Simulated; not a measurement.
All-electron atom: Sg+ in [Rn] 5f14 6d3 7s1 7d1 (not the ground configuration). All-electron calculation, scalar-relativistic Kohn-Sham, PBE, spin-polarised, spherical densities, finite nucleus; open shells are filled with parallel spins first (spin-orbit coupling, left out, can overturn this in heavy ions); Fermi nuclear charge, rms radius 5.97 fm (estimated from 0.836 A^(1/3) + 0.57 fm). Program: a radial shooting solver on a logarithmic mesh with Libxc functionals.

Unscreened Slater integrals over Kohn-Sham orbitals (eV). They are taken over the spin-up orbitals.

| integral | value |
|---|---|
| F0(7d,7d) | 3.7727 |
| F2(7d,7d) | 2.0834 |
| F4(7d,7d) | 1.4170 |
| F0(7d,6d) | 4.7886 |
| F2(7d,6d) | 0.97013 |
| F4(7d,6d) | 0.40833 |
| G0(7d,6d) | 0.21402 |
| G2(7d,6d) | 0.27538 |
| G4(7d,6d) | 0.22427 |
| F0(7d,7s) | 4.6759 |
| G2(7d,7s) | 0.27275 |
| F0(7d,5f) | 5.0142 |
| F2(7d,5f) | 0.41054 |
| F4(7d,5f) | 0.16502 |
| G1(7d,5f) | 0.12158 |
| G3(7d,5f) | 0.10898 |
| G5(7d,5f) | 0.087648 |
| F0(6d,6d) | 11.907 |
| F2(6d,6d) | 6.3271 |
| F4(6d,6d) | 4.2098 |
| F0(6d,7s) | 10.169 |
| G2(6d,7s) | 3.8982 |
| F0(6d,5f) | 14.940 |
| F2(6d,5f) | 4.3315 |
| F4(6d,5f) | 2.1504 |
| G1(6d,5f) | 1.7736 |
| G3(6d,5f) | 1.4666 |
| G5(6d,5f) | 1.1452 |
| F0(7s,7s) | 9.2220 |
| F0(7s,5f) | 11.694 |
| G3(7s,5f) | 0.58339 |
| F0(5f,5f) | 28.545 |
| F2(5f,5f) | 14.351 |
| F4(5f,5f) | 9.4691 |
| F6(5f,5f) | 6.9953 |

Derived for the open shells (J is the average intra-shell exchange parameter used in DFT+U). 6d: Racah B = F2/49 - 5 F4/441 = 0.08139 eV, C = 35 F4/441 = 0.3341 eV, C/B = 4.10, F4/F2 = 0.665, J = (F2 + F4)/14 = 0.7526 eV. 7d: Racah B = F2/49 - 5 F4/441 = 0.02645 eV, C = 35 F4/441 = 0.1125 eV, C/B = 4.25, F4/F2 = 0.680, J = (F2 + F4)/14 = 0.2500 eV.

Timing: the run behind this took 0.42 s of wall time on one thread (processor not recorded).
